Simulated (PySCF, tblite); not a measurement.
Isomers of C8H11NSi. All values are computed: GFN2-xTB (tblite) harmonic vibrations without scaling, gas phase. Against measured fundamentals such values can be off by several per cent, at times by over 20. Modes of hydrogen on silicon can be 10 to 20 % off. One conformer each.

Electronic energies: PBE0/pcSseg-1 single points on the GFN2-xTB geometries (PySCF, gas phase).

| SMILES | electronic energy, lowest = 0 (kJ/mol) |
| --- | --- |
| c1cc(C2C[SiH2]C2)ccn1 | 16.3 |
| C#CCC[Si@H]1C[C@H](C#N)C1 | 214.9 |
| c1ccc([C@@H]2CC[SiH2]2)nc1 | 0.0 |
| C#CC[Si@@H]1C[C@H](C#N)[C@@H]1C | 205.2 |
| C/C=C(\[SiH3])c1ccccn1 | 14.2 |

Question: How do GFN2-xTB zero-point energies change the relative energies?

Answer: 
| SMILES | ZPE (kJ/mol) | of it from modes above 1550 cm⁻¹ | electronic (kJ/mol) | with ZPE, lowest = 0 (kJ/mol) | lowest mode (cm⁻¹) | rings |
| --- | --- | --- | --- | --- | --- | --- |
| c1ccc([C@@H]2CC[SiH2]2)nc1 | 430.8 | 209.1 | 0.0 | 0.0 | 24 | 2 |
| C/C=C(\[SiH3])c1ccccn1 | 419.2 | 214.7 | 14.2 | 2.6 | 22 | 1 |
| c1cc(C2C[SiH2]C2)ccn1 | 431.1 | 208.9 | 16.3 | 16.6 | 46 | 2 |
| C#CC[Si@@H]1C[C@H](C#N)[C@@H]1C | 426.2 | 222.9 | 205.2 | 200.6 | 23 | 1 |
| C#CCC[Si@H]1C[C@H](C#N)C1 | 426.7 | 222.5 | 214.9 | 210.8 | 21 | 1 |

The zero-point energies span 11.9 kJ/mol, from `C/C=C(\[SiH3])c1ccccn1` to `c1cc(C2C[SiH2]C2)ccn1`. The order is unchanged.

Question: And how do the electronic energies of GFN2-xTB itself compare?

Answer: `c1ccc([C@@H]2CC[SiH2]2)nc1` 0.3; `C/C=C(\[SiH3])c1ccccn1` 0.0; `c1cc(C2C[SiH2]C2)ccn1` 5.4; `C#CC[Si@@H]1C[C@H](C#N)[C@@H]1C` 276.8; `C#CCC[Si@H]1C[C@H](C#N)C1` 281.8 kJ/mol, lowest = 0. Against the energies above, taken from the same isomer `c1ccc([C@@H]2CC[SiH2]2)nc1`, the largest difference is 71.3 kJ/mol.

Wall-clock times with 21 atoms in the input: PBE0/pcSseg-1 NMR shielding in PySCF (5 runs), 84 s to 3.4 min each. They ran on one thread of various Arm Neoverse and Intel Xeon processors. Each time covers all that its run computed. The hosts were shared with other jobs.
